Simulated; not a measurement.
Program: an electronic-structure code. Geometries: PBE0-D4/def2-TZVP. ΔE: electronic, gas phase. CBS: MP2 limit from def2 TZ/QZ plus the TZ coupled-cluster correction, frozen cores. Functionals use def2-TZVPP. B3LYP here is the variant with VWN-RPA as its local correlation; programs differ in this. def2 core potentials past Kr. For Hf outer-core shells are correlated without core-valence functions, which leaves a few kJ/mol of doubt a bond. Each species was taken in one conformer, which may not be the lowest.

Consider the ligand exchange at the Si–S bond: `BO[SiH2]S[SiH3]` + `C[O][Hf]([NH2])([OH])[OH]` → `C[O][Hf]([NH2])([OH])[O][SiH3]` + `BO[SiH2]S`.

Task: Is it downhill or uphill in electronic energy at CCSD(T)/CBS, and by how much? (Best estimate.)

Result: Computed: Downhill: ΔE = -55.3 kJ/mol.

Task: What do these levels give: B3LYP-D4, ωB97M-V, r2SCAN, SCS-MP2/def2-TZVPP, CCSD/def2-TZVPP, CCSD(T)/def2-TZVPP? (An estimate is asked.)

Result: the program gave: B3LYP-D4 -56.6, ωB97M-V -53.9, r2SCAN -52.1, SCS-MP2/def2-TZVPP -66.0, CCSD/def2-TZVPP -66.3, CCSD(T)/def2-TZVPP -62.7 kJ/mol.

Largest T1 diagnostic among the species: 0.015.

The D4 term adds +8.8 kJ/mol with B3LYP and +4.5 kJ/mol with PBE0; it sums over pairs of atoms, weighted by their polarisabilities, and B3LYP, whose exchange is more repulsive, gets the larger term. In def2-TZVPP, CCSD(T) changes the Hartree–Fock value by +19.7 kJ/mol (the triples alone add +3.6 kJ/mol) and MP2 changes it by +23.8 kJ/mol.

Wall-clock times of runs on species here (9 to 16 atoms): PBE0-D4/def2-TZVPP single point (4 runs), 2 to 4.7 s each on 2 to 4 threads, plus one NVIDIA H100 GPU for 2 of the runs; PBE0-D4/def2-TZVP vibrational analysis (3 runs), 2.5 min each on 2 threads, plus one NVIDIA H100 GPU for 2 of the runs. They ran on various AMD EPYC, Arm Neoverse and Intel Xeon processors (where recorded). Some hosts and some GPUs were shared with other jobs. The program was a development build.
